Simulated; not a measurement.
Values are calculated unless marked as measured or tabulated.
Cf XXVII, 72 electrons, occupied as [Xe] 4f14 5d4.

Level of theory: scalar-relativistic Kohn-Sham, PBEsol, spin-polarised, spherical densities, finite nucleus; open shells are filled with parallel spins first (spin-orbit coupling, left out, can overturn this in heavy ions); Fermi nuclear charge, rms radius 5.84 fm (estimated from 0.836 A^(1/3) + 0.57 fm) (a radial shooting solver on a logarithmic mesh with Libxc functionals).

Energy parts (Ry):
| part | energy |
|---|---|
| total | -65285.4980 |
| kinetic | 79013.9453 |
| electron-nucleus | -163636.9786 |
| Hartree | 20326.9181 |
| exchange-correlation | -989.3827 |

Orbitals (lengths in bohr, moments of r in powers of bohr):
orbital,occ.,eigenvalue (Ry),<r^2>
1s up,1,-10005.50,0.0002181
1s down,1,-10005.50,0.0002181
2s up,1,-1958.603,0.003228
2s down,1,-1958.506,0.003228
2p up,3,-1598.838,0.002992
2p down,3,-1598.753,0.002991
3s up,1,-541.3477,0.02068
3s down,1,-541.3002,0.02068
3p up,3,-442.8691,0.02275
3p down,3,-442.8184,0.02275
3d up,5,-365.5605,0.01904
3d down,5,-365.4842,0.01904
4s up,1,-178.4018,0.09349
4s down,1,-178.3120,0.09348
4p up,3,-146.1180,0.1106
4p down,3,-146.0317,0.1106
4d up,5,-116.5727,0.1189
4d down,5,-116.4700,0.1188
4f up,7,-86.46496,0.1116
4f down,7,-86.35809,0.1112
5s up,1,-75.57537,0.3575
5s down,1,-75.14342,0.3559
5p up,3,-64.41129,0.4343
5p down,3,-63.91606,0.4331
5d up,4,-53.22868,0.5177
5d down,0,-52.71253,0.5178

The highest occupied level is 5d up at -724.21 eV. The electron density at the nucleus is 1.147e+07 e/bohr^3 (large components only). The spin density at the nucleus is -160.8 e/bohr^3 (1s -5.7, 2s -39.1, 3s 4.2, 4s 27.9, 5s -148.2). Summed over all electrons, <r^2> = 9.378 bohr^2, which gives a Langevin (diamagnetic) susceptibility term of -7.43 x 10^-6 cm^3/mol. For comparison, the ionisation energy in NIST's Atomic Spectra Database is 744 eV (theoretical). In exact Kohn-Sham theory the highest level is minus the ionisation energy, but local and semilocal functionals leave it too shallow, through self-interaction and a potential that decays too fast; potentials with the right tail come closer. Spin moment in Bohr magnetons: 4. The density falls to 0.001 e/bohr^3 at r = 1.55 bohr.

The calculation behind this took 0.25 s (wall time) on one thread (processor not recorded).
